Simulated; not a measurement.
The bohrium ion Bh3+, 104 electrons, occupied as [Rn] 5f14 6d4.

Calculated with a radial shooting solver on a logarithmic mesh with Libxc functionals: Dirac Kohn-Sham, revPBE, spin-unpolarised, spherical densities, point nucleus; open shells fill j = l - 1/2 first.

Energy parts (hartree):
| part | energy |
|---|---|
| total | -41884.3578 |
| kinetic | 57887.8547 |
| electron-nucleus | -114174.1405 |
| Hartree | 15044.4359 |
| exchange-correlation | -642.5079 |

Orbitals (lengths in bohr, moments of r in powers of bohr; <r^-3> diverges for s and p1/2):
orbital  occ.  eigenvalue (hartree)   <1/r>  <r^-3>  small-component weight
1s1/2       2             -6254.663   169.8       -                1.85e-01
2s1/2       2             -1243.862   44.62       -                4.51e-02
2p1/2       2             -1203.325   44.30       -                4.52e-02
2p3/2       4             -893.8883   27.21   62070                3.52e-02
3s1/2       2             -329.2641   15.75       -                1.58e-02
3p1/2       2             -311.2176   15.57       -                1.57e-02
3p3/2       4             -237.1471   11.02   16500                1.27e-02
3d3/2       4             -211.0966   10.92    2978                1.26e-02
3d5/2       6             -197.7886   10.19    2062                1.20e-02
4s1/2       2             -92.07010   6.704       -                6.04e-03
4p1/2       2             -83.67260   6.564       -                5.93e-03
4p3/2       4             -62.96523   5.014    4725                4.79e-03
4d3/2       4             -50.47663   4.845   826.9                4.56e-03
4d5/2       6             -46.99191   4.584   553.3                4.32e-03
4f5/2       6             -30.55769   4.362   148.0                3.97e-03
4f7/2       8             -29.55328   4.264   135.2                3.86e-03
5s1/2       2             -23.33044   3.069       -                2.21e-03
5p1/2       2             -19.74830   2.945       -                2.09e-03
5p3/2       4             -14.06092   2.345    1289                1.64e-03
5d3/2       4              -9.00947   2.133   199.3                1.40e-03
5d5/2       6              -8.18953   2.026   130.4                1.31e-03
6s1/2       2              -4.59661   1.314       -                5.93e-04
6p1/2       2              -3.42618   1.190       -                4.98e-04
5f5/2       6              -2.40520   1.596   23.05                8.56e-04
6p3/2       4              -2.39991  0.9349   215.8                3.36e-04
5f7/2       8              -2.25517   1.552   20.54                8.18e-04
6d3/2       4              -1.15321  0.6856   19.43                1.80e-04
6d5/2       0              -1.07588  0.6450   12.10                1.60e-04

The highest occupied level is 6d3/2 at -31.380 eV. For comparison, the ionisation energy in NIST's Atomic Spectra Database is 37.3 eV (semi-empirical). In exact Kohn-Sham theory the highest level is minus the ionisation energy, but local and semilocal functionals leave it too shallow, through self-interaction and a potential that decays too fast; potentials with the right tail come closer. The density falls to 0.001 e/bohr^3 at r = 3.61 bohr.

Beside tabulated values, note that spin-unpolarised runs miss the spin-polarisation part of the exchange energy of open shells.

Run time: the calculation behind this took 0.23 s (wall time) on one thread of Intel Xeon Platinum 8488C. The host was shared, so the time is rough.
